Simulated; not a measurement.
# Molecular dynamics of H₆N₂OSi

Input file:

```yaml
crystal:
  periodic: [false, false, false]
  atoms:
    - { symbol: Si, position_ang: [-0.154278, 0.264633, -0.25312] }
    - { symbol: H, position_ang: [0.60748, -0.938008, -1.491133] }
    - { symbol: O, position_ang: [-0.561682, 1.028, -1.594892] }
    - { symbol: H, position_ang: [0.16305, -0.163604, -1.902055] }
    - { symbol: "N", position_ang: [1.129006, 0.775581, 0.744417] }
    - { symbol: "N", position_ang: [-1.23834, -0.681808, 0.654584] }
    - { symbol: H, position_ang: [1.418152, 0.324051, 1.612788] }
    - { symbol: H, position_ang: [1.839616, 1.404392, 0.36787] }
    - { symbol: H, position_ang: [-2.097172, -1.041771, 0.238063] }
    - { symbol: H, position_ang: [-1.105833, -0.971467, 1.623479] }
magnetization:
  spin_polarized: true
basis:
  gaussian: { orbitals: def2-SVP }
hamiltonian:
  xc: pbe
  dispersion: d4
md:
  timestep: 0.5
  n_steps: 200
  ensemble: nve
  temperature: 300.0
  initial_velocities: maxwell_boltzmann
  seed: 11587
```

Command:

```bash
$ dft run input.yaml --threads 2 --pin off --max-ram 3072MiB --backend cpu --events-out ev --progress --plain --runs-dir out
```

It starts at the highest image of a converged band. Of that band: Neighbouring images differ by up to 1.8 eV, so the band resolves the path poorly. A vibrational analysis at the climbing image gives one clearly imaginary mode, 1156i cm⁻¹: a first-order saddle point.

Output, in part (step lines, the closing report, with atoms numbered from 0):

```
md step     0: t =     0.00 fs  T =   300.0 K  F+E_penalty+E_count = -12986.74112842 eV  E_kin = 0.310224 eV  conserved = -12986.43090443 eV  (30 SCF iters)
[... lines left out ...]
Total energy: -12987.14001171 eV, -477.2685924307 hartree
Atom 0 at    -0.123895     0.154999    -0.179712 Å, force     0.626367     0.578576     0.450031 eV/Å
Atom 1 at     0.314940    -0.911895    -0.927756 Å, force     1.845157    -2.717403    -1.032201 eV/Å
Atom 2 at    -0.602970     1.050090    -1.474081 Å, force     3.178977     1.796131    -1.586452 eV/Å
Atom 3 at     0.439282     1.055885    -1.794380 Å, force    -3.413082     0.598977     0.055993 eV/Å
Atom 4 at     1.314931     0.854239     0.569850 Å, force    -0.012446     0.740454     2.457075 eV/Å
Atom 5 at    -1.383416    -0.690004     0.523139 Å, force    -2.205396     0.824283     1.675568 eV/Å
Atom 6 at     1.458610     0.422567     1.539258 Å, force    -0.017183     0.229503    -1.370442 eV/Å
Atom 7 at     1.470097     1.877096     0.801330 Å, force    -0.586561    -0.955756    -0.654275 eV/Å
Atom 8 at    -1.248678    -1.672439     0.400945 Å, force    -0.136278    -1.018625    -0.108363 eV/Å
Atom 9 at    -2.367799    -0.432739     0.719114 Å, force     0.720447    -0.076140     0.113067 eV/Å
Dipole moment:     0.023441     0.031038     0.449572 e Å
```

The steps, from the saved trajectory:

```
time (fs)  T (K)  potential energy less start (eV)  conserved less start (meV/atom)
      0.0    300                             0.000                             0.00
      3.0    209                             0.095                             0.16
      6.0    205                             0.099                             0.12
      9.0    371                            -0.072                             0.09
     12.0    700                            -0.415                            -0.16
     15.0   1233                            -0.970                            -0.53
     18.0   1163                            -0.891                             0.16
     21.0   1631                            -1.381                            -0.42
     24.0   1440                            -1.179                            -0.04
     27.0   1016                            -0.738                             0.25
     30.0   1253                            -0.988                            -0.30
     33.0   1129                            -0.858                            -0.05
     36.0    967                            -0.687                             0.32
     39.0   1473                            -1.217                            -0.45
     42.0   1266                            -0.998                             0.10
     45.0   1275                            -1.006                             0.21
     48.0   1578                            -1.326                            -0.45
     51.0    903                            -0.619                             0.41
     54.0    798                            -0.515                             0.00
     57.0    743                            -0.459                            -0.10
     60.0    615                            -0.319                             0.66
     63.0   1251                            -0.984                            -0.06
     66.0   1495                            -1.237                            -0.18
     69.0   1282                            -1.009                             0.64
     72.0   1435                            -1.175                            -0.13
     75.0   1106                            -0.833                             0.03
     78.0    893                            -0.606                             0.71
     81.0   1197                            -0.930                            -0.19
     84.0   1061                            -0.785                             0.16
     87.0   1392                            -1.125                             0.39
     90.0   1375                            -1.112                            -0.02
     93.0   1220                            -0.951                             0.06
     96.0   1197                            -0.926                             0.24
     99.0    991                            -0.716                            -0.23
```

All steps were run. The conserved energy stayed within 0.81 meV per atom of its start (net change 0.27 meV per atom), so the integration is sound. The kinetic energy rose, since the run started high on the potential surface and went downhill. A run of 0.1 ps of so small a system gives no equilibrium averages. The orbitals stay closed-shell, which can raise the energy where a bond breaks towards radicals; this wasn't checked here.

Between its relaxed ends the band would form H2–H4 and break Si1–H2, O3–H4. These pairs go: H2–H4 0.98 → 2.15 Å, Si1–H2 1.89 → 1.37 Å, O3–H4 1.43 → 1.09 Å. In the last frame they stand as before the step (other bonds may differ from the relaxed reactants and products). It ends as one piece, H6N2OSi. Pairs count as bonded within 1.25 times the sum of covalent radii (0.12 Å more for H–H).

Last frame:

```xyz
10
Properties=species:S:1:pos:R:3
Si -0.124 0.155 -0.180
H 0.315 -0.912 -0.928
O -0.603 1.050 -1.474
H 0.439 1.056 -1.794
N 1.315 0.854 0.570
N -1.383 -0.690 0.523
H 1.459 0.423 1.539
H 1.470 1.877 0.801
H -1.249 -1.672 0.401
H -2.368 -0.433 0.719
```

The run took 4.6 min on 2 threads of Intel(R) Xeon(R) Platinum 8488C (Sapphire Rapids), with other jobs on the host, peak memory 0.17 GiB.
